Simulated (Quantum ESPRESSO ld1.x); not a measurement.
Results of a calculation; reference values are marked as such.
Pa65+, 26 electrons, occupied as [Ar] 3d8 (the NIST ground configuration). Level of theory: Dirac Kohn-Sham, revPBE, spin-unpolarised, spherical densities, point nucleus; open shells fill j = l - 1/2 first (ld1.x of Quantum ESPRESSO 7.5).

Unscreened Slater integrals over Kohn-Sham orbitals (hartree). Large and small components are both included.

integral          value
F0(3d5/2,3d5/2)  6.6647
F2(3d5/2,3d5/2)  3.4430
F4(3d5/2,3d5/2)  2.2267
F0(3d5/2,3d3/2)  6.7833
F2(3d5/2,3d3/2)  3.4774
G2(3d5/2,3d3/2)  3.3724
G4(3d5/2,3d3/2)  2.1793
F0(3d5/2,3p3/2)  6.1755
F2(3d5/2,3p3/2)  2.9432
G1(3d5/2,3p3/2)  3.0708
G3(3d5/2,3p3/2)  2.0692
F0(3d5/2,3p1/2)  6.5742
G3(3d5/2,3p1/2)  2.3610
F0(3d5/2,3s1/2)  6.3461
G2(3d5/2,3s1/2)  2.6231
F0(3d3/2,3d3/2)  6.9114
F2(3d3/2,3d3/2)  3.5230
F0(3d3/2,3p3/2)  6.2686
F2(3d3/2,3p3/2)  2.9268
G1(3d3/2,3p3/2)  2.9784
G3(3d3/2,3p3/2)  2.0057
F0(3d3/2,3p1/2)  6.6897
G1(3d3/2,3p1/2)  3.6632
F0(3d3/2,3s1/2)  6.4456
G2(3d3/2,3s1/2)  2.5736
F0(3p3/2,3p3/2)  5.8973
F2(3p3/2,3p3/2)  2.9197
F0(3p3/2,3p1/2)  6.2173
G2(3p3/2,3p1/2)  2.8859
F0(3p3/2,3s1/2)  6.0280
G1(3p3/2,3s1/2)  3.8796
F0(3p1/2,3p1/2)  6.6241
F0(3p1/2,3s1/2)  6.3777
G1(3p1/2,3s1/2)  3.9109
F0(3s1/2,3s1/2)  6.1837

The calculation behind this needed 1.4 s (wall time) on one thread (processor not recorded).
